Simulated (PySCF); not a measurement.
Compound: C5H8OS.
Structure used (GFN2-xTB), in Å, numbered top down from 1:
```
atom  x, y, z in Å
C1     2.9185    0.7500   -0.1469
C2     2.2138   -0.1646    0.1730
C3     1.3259   -1.2296    0.5277
S4    -0.2775   -1.1136   -0.4513
O5    -1.1373   -2.1478    0.1230
C6    -0.8190    0.4832    0.3267
C7    -2.1617    0.8725   -0.2582
H8     3.5561    1.5384   -0.4140
H9     1.0609   -1.2113    1.5847
H10    1.7514   -2.2016    0.2755
H11   -0.0477    1.2188    0.1071
H12   -0.8921    0.3183    1.4006
H13   -2.8736    0.0630   -0.1099
H14   -2.0720    1.0644   -1.3253
H15   -2.5502    1.7679    0.2228
```

The closed-shell SCF was solved with PySCF and density fitting under several settings on one GFN2-xTB geometry (grid level 2 and gas phase unless stated).

```
         settings  basis functions  SCF cycles     E (Eh)  HOMO (eV)  LUMO (eV)  dipole (D)
    PBE0/pcSseg-1              166          16  -668.1309      -6.80      -0.08        3.29
   PBE0/def2-SVPD              214          16  -667.8804      -6.91      -0.18        3.39
     KT2/pcSseg-1              166          18  -676.2518      -5.60      -1.08        2.95
mPW1PW91/def2-SVP              142          15  -668.2604      -6.66       0.08        3.22
```

Q: Estimate the rows for these settings: (1) PBE/6-311+G(2d,p), fitting basis def2-universal-jkfit; (2) PBE0/pcSseg-1, energy threshold 1e-08 Eh, fitting basis def2-universal-jkfit; (3) PBE0/def2-SVP, energy threshold 1e-07 Eh.

A: 
```json
{"settings": "PBE/6-311+G(2d,p), fitting basis def2-universal-jkfit", "basis functions": "245", "SCF cycles": "14", "E (Eh)": "-668.2384", "HOMO (eV)": "-5.63", "LUMO (eV)": "-1.14", "dipole (D)": "2.99"}
{"settings": "PBE0/pcSseg-1, energy threshold 1e-08 Eh, fitting basis def2-universal-jkfit", "basis functions": "166", "SCF cycles": "11", "E (Eh)": "-668.1309", "HOMO (eV)": "-6.80", "LUMO (eV)": "-0.08", "dipole (D)": "3.29"}
{"settings": "PBE0/def2-SVP, energy threshold 1e-07 Eh", "basis functions": "142", "SCF cycles": "10", "E (Eh)": "-667.8508", "HOMO (eV)": "-6.63", "LUMO (eV)": "0.10", "dipole (D)": "3.19"}
```

Q: Over all rows, what range does the HOMO–LUMO gap span?

A: From 4.49 eV (PBE/6-311+G(2d,p), fitting basis def2-universal-jkfit) to 6.74 eV (mPW1PW91/def2-SVP). The functional of the narrowest has no exact exchange, that of the widest 25 % exact exchange.

Q: And the dipole moment?

A: From 2.95 D (KT2/pcSseg-1) to 3.39 D (PBE0/def2-SVPD); the largest is 1.15 times the smallest, and the median is 3.22 D.

Q: Compare two rows with the functional PBE0: PBE0/pcSseg-1, energy threshold 1e-08 Eh, fitting basis def2-universal-jkfit and PBE0/def2-SVPD. Which energy is lower, and by how much?

A: PBE0/pcSseg-1, energy threshold 1e-08 Eh, fitting basis def2-universal-jkfit (166 functions) lies 0.2505 Eh or 157 kcal/mol below PBE0/def2-SVPD (214 functions). The smaller set gives the lower energy; the two sets aren't nested, so the variational bound doesn't order them by size.

Cycle counts include a coarse-grid stage where the run had one. All basis functions are spherical, in the Pople sets too. KT2 was designed for NMR shieldings or shifts; total energies of different functionals aren't comparable.

One conformer stands for the species.

Run times: 7 timed runs behind this (inputs of 15 atoms) took 21 to 79 s of wall time each (median 32 s), on one thread of Arm Neoverse N1. Among them: mPW1PW91/def2-SVP indirect spin-spin coupling, 30 s; PBE0/pcSseg-1 NMR shielding (2 runs), 30 to 32 s each; KT2/pcSseg-1 NMR shielding, 44 s; TDDFT PBE0/def2-SVPD, 53 s; PBE/6-311+G(2d,p) NMR shielding, 79 s. This isn't a like-for-like benchmark. The hosts were shared with other jobs, which can slow a run.
